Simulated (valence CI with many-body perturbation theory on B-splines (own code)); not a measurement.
**E1 transitions of No71+**

Calculated by valence CI with perturbative core correlation (CI+MBPT): three valence electrons over a frozen Dirac-Fock core [Ar] 3d10, a basis of 11 s, 11 p, 10 d, 8 f, 5 g, 2 h functions for each j, with the one-electron correlation potential Σ1 (screened to all orders), the two-electron term Σ2, the three-electron term Σ3, Breit, model QED; selected single and double excitations, second order for the rest, scaled by the run's own slope (own B-spline code, finite nucleus).

The last digits are not significant, and no measured levels were compared; by estimate large intervals hold to a few tenths of a per cent, small ones and those within an open d or f shell to about a per cent.

Lines 1 to 50 of 554 in falling wavelength, among levels below 175.41 Ry, chosen from the strongest by gf and those to the six lowest levels. Wavelengths and rates use the calculated energies. Electric multipoles are in the length gauge, E1 and E2 with the static RPA response of the core. Weak lines are less certain than strong ones. Lines between different terms over intervals too small for the method are left out, as are lines whose strength nearly cancels. Where a level lies close to another of its J and parity, the split of strength between their lines is uncertain. The highest levels of a list are the least certain.

Levels are named by their leading jj configuration (3d3/2^4 stands for four electrons in 3d with j = 3/2), which in mixed levels can hold well under half, so a name can repeat and another be missing. Letters in brackets count levels of one name in rising energy.

```
λ vac (Å)                          Upper                       Lower   A (s⁻¹)  S (a.u.) with core polarisation  S without
    79.19     (4s 4p1/2 4p3/2) J=3/2 [a]          (4s^2 4p3/2) J=3/2  6.97e+09                         6.83e-03   7.19e-03
    75.54      (4p1/2 4d3/2 4f5/2) J=9/2  (4s 4d3/2 4f5/2) J=7/2 [a]  4.78e+10                         1.02e-01   1.07e-01
    74.76  (4p1/2 4p3/2 4d5/2) J=7/2 [b]  (4s 4p3/2 4d5/2) J=5/2 [b]  3.46e+10                         5.71e-02   6.01e-02
    74.55     (4p1/2 4p3/2 4f7/2) J=11/2  (4s 4p3/2 4f7/2) J=9/2 [b]  4.49e+10                         1.10e-01   1.16e-01
    73.65         (4s 4p1/2 4f5/2) J=7/2          (4s^2 4f5/2) J=5/2  5.21e+10                         8.22e-02   8.63e-02
    73.64          (4p1/2 4d5/2^2) J=9/2          (4s 4d5/2^2) J=7/2  4.52e+10                         8.91e-02   9.37e-02
    73.47  (4p1/2 4p3/2 4f7/2) J=9/2 [b]  (4s 4p3/2 4f7/2) J=7/2 [b]  3.70e+10                         7.24e-02   7.61e-02
    73.15         (4s 4p1/2 4d5/2) J=7/2          (4s^2 4d5/2) J=5/2  4.79e+10                         7.40e-02   7.78e-02
    72.63         (4s 4p1/2 4p3/2) J=5/2          (4s^2 4p3/2) J=3/2  4.20e+10                         4.76e-02   5.01e-02
    72.44         (4s 4p1/2 4f7/2) J=9/2          (4s^2 4f7/2) J=7/2  6.39e+10                         1.20e-01   1.26e-01
    70.86     (4s 4p1/2 4f7/2) J=7/2 [b]          (4s^2 4f7/2) J=7/2  4.96e+10                         6.96e-02   7.32e-02
    69.87         (4s 4p1/2 4f7/2) J=5/2          (4s^2 4f7/2) J=7/2  6.01e+10                         6.07e-02   6.37e-02
    69.43          (4p1/2^2 4p3/2) J=3/2  (4s 4p1/2 4p3/2) J=3/2 [b]  4.51e+10                         2.98e-02   3.13e-02
    69.35      (4p1/2 4p3/2 4d3/2) J=7/2      (4s 4p3/2 4d3/2) J=7/2  4.01e+10                         5.28e-02   5.55e-02
    69.00             (4s 4p1/2^2) J=1/2          (4s^2 4p1/2) J=1/2  9.79e+10                         3.18e-02   3.34e-02
    68.18      (4p1/2 4p3/2 4f5/2) J=9/2      (4s 4p3/2 4f5/2) J=9/2  3.87e+10                         6.05e-02   6.36e-02
    68.02          (4p1/2 4d5/2^2) J=3/2          (4s 4d5/2^2) J=5/2  8.12e+10                         5.05e-02   5.31e-02
    67.70          (4p1/2^2 4d5/2) J=5/2  (4s 4p1/2 4d5/2) J=5/2 [b]  6.10e+10                         5.60e-02   5.89e-02
    67.58          (4p1/2^2 4f5/2) J=5/2      (4s 4p1/2 4f5/2) J=3/2  6.21e+10                         5.68e-02   5.96e-02
    67.52  (4p1/2 4p3/2 4f7/2) J=7/2 [b]  (4s 4p3/2 4f7/2) J=5/2 [a]  5.51e+10                         6.69e-02   7.02e-02
    67.44          (4p1/2 4d3/2^2) J=3/2          (4s 4d3/2^2) J=5/2  8.13e+10                         4.92e-02   5.17e-02
    67.29          (4p1/2^2 4f5/2) J=5/2  (4s 4p1/2 4f5/2) J=5/2 [b]  7.36e+10                         6.64e-02   6.98e-02
    67.04          (4p1/2^2 4f7/2) J=7/2      (4s 4p1/2 4f7/2) J=5/2  8.58e+10                         1.02e-01   1.07e-01
    66.71          (4p1/2 4d5/2^2) J=7/2          (4s 4d5/2^2) J=9/2  8.49e+10                         9.96e-02   1.05e-01
    66.33  (4p1/2 4p3/2 4f7/2) J=5/2 [b]      (4s 4p3/2 4f7/2) J=3/2  8.17e+10                         7.06e-02   7.40e-02
    66.28          (4p1/2 4d5/2^2) J=9/2          (4s 4d5/2^2) J=9/2  4.63e+10                         6.65e-02   6.99e-02
    66.16          (4p1/2^2 4f7/2) J=7/2  (4s 4p1/2 4f7/2) J=7/2 [b]  8.53e+10                         9.75e-02   1.02e-01
    66.12  (4p1/2 4p3/2 4d5/2) J=3/2 [a]  (4s 4p3/2 4d5/2) J=5/2 [a]  8.82e+10                         5.03e-02   5.29e-02
    65.76     (4s 4p1/2 4p3/2) J=3/2 [b]          (4s^2 4p3/2) J=3/2  6.47e+10                         3.63e-02   3.81e-02
    65.20  (4p1/2 4p3/2 4f7/2) J=7/2 [a]  (4s 4p3/2 4f7/2) J=9/2 [a]  8.61e+10                         9.42e-02   9.90e-02
    65.19  (4p1/2 4d3/2 4f5/2) J=7/2 [b]      (4s 4d3/2 4f5/2) J=9/2  7.88e+10                         8.63e-02   9.06e-02
    64.83          (4p1/2^2 4f7/2) J=7/2      (4s 4p1/2 4f7/2) J=9/2  1.23e+11                         1.33e-01   1.39e-01
    64.79         (4s 4p1/2 4p3/2) J=1/2          (4s^2 4p3/2) J=3/2  7.24e+10                         1.94e-02   2.04e-02
    64.70          (4p1/2^2 4f5/2) J=5/2      (4s 4p1/2 4f5/2) J=7/2  1.29e+11                         1.04e-01   1.09e-01
    64.69  (4p1/2 4p3/2 4f7/2) J=9/2 [b]  (4s 4p3/2 4f7/2) J=9/2 [a]  4.93e+10                         6.59e-02   6.92e-02
    64.63          (4p1/2^2 4d3/2) J=3/2      (4s 4p1/2 4d3/2) J=5/2  1.40e+11                         7.44e-02   7.81e-02
    64.48  (4p1/2 4d3/2 4d5/2) J=7/2 [b]      (4s 4d3/2 4d5/2) J=9/2  8.47e+10                         8.97e-02   9.42e-02
    64.47          (4p1/2^2 4d5/2) J=5/2      (4s 4p1/2 4d5/2) J=7/2  1.26e+11                         1.00e-01   1.05e-01
    64.42  (4p1/2 4p3/2 4f7/2) J=9/2 [a]     (4s 4p3/2 4f7/2) J=11/2  9.86e+10                         1.30e-01   1.37e-01
    64.35  (4p1/2 4p3/2 4f5/2) J=7/2 [b]      (4s 4p3/2 4f5/2) J=9/2  9.61e+10                         1.01e-01   1.06e-01
    63.58  (4p1/2 4p3/2 4d5/2) J=7/2 [a]      (4s 4p3/2 4d5/2) J=9/2  1.02e+11                         1.04e-01   1.09e-01
    63.33  (4p1/2 4p3/2 4d5/2) J=5/2 [b]  (4s 4p3/2 4d5/2) J=7/2 [a]  6.26e+10                         4.71e-02   4.95e-02
    63.20          (4p1/2 4p3/2^2) J=3/2          (4s 4p3/2^2) J=5/2  1.09e+11                         5.42e-02   5.69e-02
    63.18     (4p1/2 4p3/2 4f7/2) J=11/2     (4s 4p3/2 4f7/2) J=11/2  6.36e+10                         9.49e-02   9.97e-02
    63.13          (4p1/2^2 4p3/2) J=3/2      (4s 4p1/2 4p3/2) J=5/2  1.46e+11                         7.26e-02   7.62e-02
    62.63          (4p1/2 4p3/2^2) J=5/2          (4s 4p3/2^2) J=5/2  6.87e+10                         5.00e-02   5.25e-02
    62.01      (4p1/2 4p3/2 4d5/2) J=9/2      (4s 4p3/2 4d5/2) J=9/2  6.56e+10                         7.72e-02   8.11e-02
    61.92  (4p1/2 4p3/2 4d3/2) J=5/2 [b]      (4s 4p3/2 4d3/2) J=7/2  1.12e+11                         7.87e-02   8.27e-02
    58.89          (4p1/2^2 4p3/2) J=3/2  (4s 4p1/2 4p3/2) J=3/2 [a]  3.82e+10                         1.54e-02   1.62e-02
    55.80     (4s 4p1/2 4d3/2) J=3/2 [a]  (4s 4p1/2 4p3/2) J=3/2 [b]  4.58e+10                         1.57e-02   1.64e-02
```

Run time: the run behind this needed 2 min of wall time on one thread of Arm Neoverse V1. The host was shared with other jobs, which can slow a run.
